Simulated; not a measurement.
The gradient vanishes at this geometry of GaI2 (point group C2v).

```xyz
3

Ga     1.1964     0.5854     0.4150
I     -0.8445     0.9889    -1.3053
I     -0.3520    -1.5743     0.8903
```
Charge 0, spin multiplicity 4.

Problem. Is this stationary point a minimum or a saddle point for B3LYP (VWN5)/def2-TZVP with def2 ECPs, unrestricted? Give the evidence from the Hessian.

Solution. Minimum. Harmonic wavenumbers (cm⁻¹): 79, 141, 178. At this level the state lies 84.8 kcal/mol above the end found at multiplicity 2. At this point <S²> = 3.76. Spin–orbit coupling is left out, which matters for heavy atoms.
